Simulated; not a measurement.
All-electron atom: Tm in [Xe] 4f13 6p2 (not the ground configuration). All-electron calculation, Dirac Kohn-Sham, SOGGA, spin-unpolarised, spherical densities, point nucleus; open shells fill j = l - 1/2 first. Program: a radial shooting solver on a logarithmic mesh with Libxc functionals.

Unscreened Slater integrals over Kohn-Sham orbitals (eV). Large and small components are both included. Empty in this configuration: 6s1/2.

| integral | value |
|---|---|
| F0(6p1/2,6p1/2) | 4.8351 |
| F0(6p1/2,4f7/2) | 6.3592 |
| G4(6p1/2,4f7/2) | 0.13047 |
| F0(6p1/2,4f5/2) | 6.3648 |
| G2(6p1/2,4f5/2) | 0.14245 |
| F0(6p1/2,5p3/2) | 6.1920 |
| G2(6p1/2,5p3/2) | 0.24408 |
| F0(6p1/2,6s1/2) | 5.4188 |
| G1(6p1/2,6s1/2) | 3.3325 |
| F0(4f7/2,4f7/2) | 31.839 |
| F2(4f7/2,4f7/2) | 14.626 |
| F4(4f7/2,4f7/2) | 9.0859 |
| F6(4f7/2,4f7/2) | 6.5123 |
| F0(4f7/2,4f5/2) | 32.207 |
| F2(4f7/2,4f5/2) | 14.823 |
| F4(4f7/2,4f5/2) | 9.2135 |
| G2(4f7/2,4f5/2) | 14.782 |
| G4(4f7/2,4f5/2) | 9.1892 |
| G6(4f7/2,4f5/2) | 6.5880 |
| F0(4f7/2,5p3/2) | 19.620 |
| F2(4f7/2,5p3/2) | 6.5276 |
| G2(4f7/2,5p3/2) | 3.5296 |
| G4(4f7/2,5p3/2) | 2.6636 |
| F0(4f7/2,6s1/2) | 8.3889 |
| G3(4f7/2,6s1/2) | 0.28522 |
| F0(4f5/2,4f5/2) | 32.583 |
| F2(4f5/2,4f5/2) | 15.029 |
| F4(4f5/2,4f5/2) | 9.3468 |
| F0(4f5/2,5p3/2) | 19.721 |
| F2(4f5/2,5p3/2) | 6.4671 |
| G2(4f5/2,5p3/2) | 3.4170 |
| G4(4f5/2,5p3/2) | 2.5932 |
| F0(4f5/2,6s1/2) | 8.4006 |
| G3(4f5/2,6s1/2) | 0.27015 |
| F0(5p3/2,5p3/2) | 16.339 |
| F2(5p3/2,5p3/2) | 8.7444 |
| F0(5p3/2,6s1/2) | 8.0492 |
| G1(5p3/2,6s1/2) | 0.61579 |
| F0(6s1/2,6s1/2) | 6.3890 |

The run behind this took 0.24 s (wall time) on one thread of Arm Neoverse V2. The host was shared, so the time is rough.
